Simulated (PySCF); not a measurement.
Isomers of C8H13OP.

All values: PBE0/pcSseg-1 (PySCF) at GFN2-xTB geometries, gas phase, one conformer each.

(1) Rank by the lowest Hirshfeld charge on any atom, lowest value first.
A. `[CH3:1][CH:2]=[P@:3]1([CH3:4])[CH:5]=[CH:6][C:7]([O:8][CH3:9])=[CH:10]1` with C6–C7–O8–C9 -177°
B. `[CH:1]#[C:2][CH2:3][P:4]([CH:5]=[CH2:6])[CH2:7][CH2:8][CH2:9][OH:10]` with C2–C3–P4–C5 -45°, C3–P4–C5–C6 155°, C3–P4–C7–C8 106°, P4–C7–C8–C9 -56°, C7–C8–C9–O10 -56°
C. `[CH2:1]=[CH:2][C:3]1=[C:4]([CH3:5])[CH2:6][CH2:7][P@@:8]1([CH3:9])=[O:10]` with C1–C2–C3–C4 174°, C3–C4–C6–C7 -17°, C4–C6–C7–P8 24°, C6–C7–P8–C9 87°, C2–C3–P8–C7 -169°
D. `[CH:1]#[C:2][P@:3](=[O:4])([C:5](=[CH2:6])[CH3:7])[CH:8]([CH3:9])[CH3:10]` with C2–P3–C5–C6 126°, C2–P3–C8–C9 172°
E. `[CH2:1]=[P@:2]([CH3:3])([CH2:4][CH3:5])[c:6]1[cH:7][cH:8][cH:9][o:10]1` with C1–P2–C4–C5 -172°, C1–P2–C6–C7 19°
F. `[CH3:1][CH2:2][c:3]1[cH:4][o:5][c:6]([CH:7]([CH3:8])[CH3:9])[p:10]1` with C1–C2–C3–C4 -114°, O5–C6–C7–C8 -100°

(2) Rank by HOMO energy, lowest first.
A. `[CH:1]#[C:2][CH2:3][P@@:4]1(=[O:5])[CH2:6][CH2:7][CH2:8][C@H:9]1[CH3:10]` with C2–C3–P4–O5 -176°, C3–P4–C6–C7 125°, P4–C6–C7–C8 -38°, C6–C7–C8–C9 52°, C7–C8–C9–C10 -165°
B. `[CH2:1]=[C:2]([CH3:3])[P@@:4]1(=[O:5])[CH2:6][CH:7]=[C:8]([CH3:9])[CH2:10]1` with C1–C2–P4–O5 -1°, C2–P4–C6–C7 89°, P4–C6–C7–C8 15°, C7–C8–C10–P4 -15°, C2–P4–C10–C8 -88°
C. `[CH:1]#[C:2][P:3]1(=[O:4])[CH2:5][CH2:6][CH2:7][CH2:8][CH2:9][CH2:10]1` with C2–P3–C5–C6 -105°, P3–C5–C6–C7 -68°, C5–C6–C7–C8 92°, C6–C7–C8–C9 -71°
D. `[CH3:1][CH:2]=[P@:3]1([CH3:4])[CH:5]=[CH:6][C:7]([O:8][CH3:9])=[CH:10]1` with C6–C7–O8–C9 -177°
E. `[CH2:1]=[C:2]([CH3:3])[P:4]1[CH2:5][CH2:6][C:7](=[O:8])[CH2:9][CH2:10]1` with C1–C2–P4–C5 -30°, C2–P4–C5–C6 -161°, P4–C5–C6–C7 65°, C5–C6–C7–O8 117°, C6–C7–C9–C10 62°
F. `[CH:1]#[C:2][CH2:3][P:4]([CH:5]=[CH2:6])[CH2:7][CH2:8][CH2:9][OH:10]` with C2–C3–P4–C5 -45°, C3–P4–C5–C6 155°, C3–P4–C7–C8 106°, P4–C7–C8–C9 -56°, C7–C8–C9–O10 -56°

(3) Rank by the lowest IAO charge on any atom, highest value first.
A. `[CH2:1]=[C:2]([CH3:3])[P:4]1[CH2:5][CH2:6][C:7](=[O:8])[CH2:9][CH2:10]1` with C1–C2–P4–C5 -30°, C2–P4–C5–C6 -161°, P4–C5–C6–C7 65°, C5–C6–C7–O8 117°, C6–C7–C9–C10 62°
B. `[CH2:1]=[C:2]([CH3:3])[P@@:4]1(=[O:5])[CH2:6][CH:7]=[C:8]([CH3:9])[CH2:10]1` with C1–C2–P4–O5 -1°, C2–P4–C6–C7 89°, P4–C6–C7–C8 15°, C7–C8–C10–P4 -15°, C2–P4–C10–C8 -88°
C. `[CH3:1][CH:2]=[P@:3]1([CH3:4])[CH:5]=[CH:6][C:7]([O:8][CH3:9])=[CH:10]1` with C6–C7–O8–C9 -177°
D. `[CH:1]#[C:2][CH2:3][P:4]([CH:5]=[CH2:6])[CH2:7][CH2:8][CH2:9][OH:10]` with C2–C3–P4–C5 -45°, C3–P4–C5–C6 155°, C3–P4–C7–C8 106°, P4–C7–C8–C9 -56°, C7–C8–C9–O10 -56°
E. `[CH2:1]=[CH:2][P:3]([CH2:4][C:5]([CH3:6])=[O:7])[CH:8]1[CH2:9][CH2:10]1` with C1–C2–P3–C4 -138°, C2–P3–C4–C5 -72°, P3–C4–C5–C6 -77°, C2–P3–C8–C9 104°
F. `[CH3:1][CH2:2][c:3]1[cH:4][o:5][c:6]([CH:7]([CH3:8])[CH3:9])[p:10]1` with C1–C2–C3–C4 -114°, O5–C6–C7–C8 -100°

Answers

(1) C (-0.404 e), D (-0.377 e), E (-0.328 e), A (-0.233 e), B (-0.213 e), F (-0.119 e).

(2) C (-7.52 eV), A (-7.32 eV), B (-7.19 eV), E (-6.71 eV), F (-6.43 eV), D (-4.82 eV).

(3) F (-0.413 e), A (-0.434 e), E (-0.487 e), D (-0.552 e), C (-0.679 e), B (-0.919 e).

All values together:

| SMILES | μ (D) | HOMO (eV) | LUMO (eV) | lowest IAO charge (e) | highest IAO charge (e) | lowest Hirshfeld charge (e) | highest Hirshfeld charge (e) |
| --- | --- | --- | --- | --- | --- | --- | --- |
| C=C(C)[P@@]1(=O)CC=C(C)C1 | 4.31 | -7.19 | -0.42 | -0.919 (O) | +1.512 (P) | -0.402 (O) | +0.433 (P) |
| CC=[P@]1(C)C=CC(OC)=C1 | 2.49 | -4.82 | -1.53 | -0.679 (C) | +1.179 (P) | -0.233 (C) | +0.346 (P) |
| C#CP1(=O)CCCCCC1 | 4.24 | -7.52 | -0.12 | -0.914 (O) | +1.536 (P) | -0.399 (O) | +0.445 (P) |
| C#C[P@](=O)(C(=C)C)C(C)C | 4.05 | -7.68 | -0.65 | -0.908 (O) | +1.527 (P) | -0.377 (O) | +0.440 (P) |
| CC[P@]1(=O)C=C[C@@H](C)C=C1 | 5.03 | -7.42 | -0.84 | -0.928 (O) | +1.526 (P) | -0.409 (O) | +0.421 (P) |
| C#CCP(C=C)CCCO | 2.07 | -6.43 | -0.13 | -0.552 (O) | +0.497 (P) | -0.213 (O) | +0.170 (P) |
| C=[P@](C)(CC)c1ccco1 | 2.83 | -5.23 | -0.39 | -0.925 (C) | +1.185 (P) | -0.328 (C) | +0.365 (P) |
| C#CC[P@@]1(=O)CCC[C@H]1C | 3.81 | -7.32 | 0.62 | -0.920 (O) | +1.500 (P) | -0.412 (O) | +0.440 (P) |
| C=C(C)P1CCC(=O)CC1 | 2.39 | -6.71 | -0.51 | -0.434 (C) | +0.482 (P) | -0.238 (O) | +0.169 (C) |
| C=CP(CC(C)=O)C1CC1 | 3.02 | -6.75 | -0.68 | -0.487 (C) | +0.518 (P) | -0.238 (O) | +0.180 (P) |
| CCc1coc(C(C)C)p1 | 0.92 | -6.41 | -0.61 | -0.413 (C) | +0.207 (P) | -0.119 (C) | +0.059 (H) |
| C=CC1=C(C)CC[P@@]1(C)=O | 4.77 | -6.70 | -0.95 | -0.919 (O) | +1.510 (P) | -0.404 (O) | +0.428 (P) |

Conformers: `[CH2:1]=[C:2]([CH3:3])[P@@:4]1(=[O:5])[CH2:6][CH:7]=[C:8]([CH3:9])[CH2:10]1` with C1–C2–P4–O5 -1°, C2–P4–C6–C7 89°, P4–C6–C7–C8 15°, C7–C8–C10–P4 -15°, C2–P4–C10–C8 -88°; `[CH3:1][CH:2]=[P@:3]1([CH3:4])[CH:5]=[CH:6][C:7]([O:8][CH3:9])=[CH:10]1` with C6–C7–O8–C9 -177°; `[CH:1]#[C:2][P:3]1(=[O:4])[CH2:5][CH2:6][CH2:7][CH2:8][CH2:9][CH2:10]1` with C2–P3–C5–C6 -105°, P3–C5–C6–C7 -68°, C5–C6–C7–C8 92°, C6–C7–C8–C9 -71°; `[CH:1]#[C:2][P@:3](=[O:4])([C:5](=[CH2:6])[CH3:7])[CH:8]([CH3:9])[CH3:10]` with C2–P3–C5–C6 126°, C2–P3–C8–C9 172°; `[CH3:1][CH2:2][P@:3]1(=[O:4])[CH:5]=[CH:6][C@@H:7]([CH3:8])[CH:9]=[CH:10]1` with C1–C2–P3–O4 58°, C2–P3–C5–C6 -87°, C5–C6–C7–C8 -159°, C6–C7–C9–C10 34°, C2–P3–C10–C9 87°; `[CH:1]#[C:2][CH2:3][P:4]([CH:5]=[CH2:6])[CH2:7][CH2:8][CH2:9][OH:10]` with C2–C3–P4–C5 -45°, C3–P4–C5–C6 155°, C3–P4–C7–C8 106°, P4–C7–C8–C9 -56°, C7–C8–C9–O10 -56°; `[CH2:1]=[P@:2]([CH3:3])([CH2:4][CH3:5])[c:6]1[cH:7][cH:8][cH:9][o:10]1` with C1–P2–C4–C5 -172°, C1–P2–C6–C7 19°; `[CH:1]#[C:2][CH2:3][P@@:4]1(=[O:5])[CH2:6][CH2:7][CH2:8][C@H:9]1[CH3:10]` with C2–C3–P4–O5 -176°, C3–P4–C6–C7 125°, P4–C6–C7–C8 -38°, C6–C7–C8–C9 52°, C7–C8–C9–C10 -165°; `[CH2:1]=[C:2]([CH3:3])[P:4]1[CH2:5][CH2:6][C:7](=[O:8])[CH2:9][CH2:10]1` with C1–C2–P4–C5 -30°, C2–P4–C5–C6 -161°, P4–C5–C6–C7 65°, C5–C6–C7–O8 117°, C6–C7–C9–C10 62°; `[CH2:1]=[CH:2][P:3]([CH2:4][C:5]([CH3:6])=[O:7])[CH:8]1[CH2:9][CH2:10]1` with C1–C2–P3–C4 -138°, C2–P3–C4–C5 -72°, P3–C4–C5–C6 -77°, C2–P3–C8–C9 104°; `[CH3:1][CH2:2][c:3]1[cH:4][o:5][c:6]([CH:7]([CH3:8])[CH3:9])[p:10]1` with C1–C2–C3–C4 -114°, O5–C6–C7–C8 -100°; `[CH2:1]=[CH:2][C:3]1=[C:4]([CH3:5])[CH2:6][CH2:7][P@@:8]1([CH3:9])=[O:10]` with C1–C2–C3–C4 174°, C3–C4–C6–C7 -17°, C4–C6–C7–P8 24°, C6–C7–P8–C9 87°, C2–C3–P8–C7 -169°.

Run times: 12 timed runs behind this (PBE0/pcSseg-1 NMR shielding; inputs of 23 atoms) took 43 s to 3.8 min of wall time each (median 67 s), on one thread of various Arm Neoverse and Intel Xeon processors (where recorded). Some hosts were shared, so the times are rough.
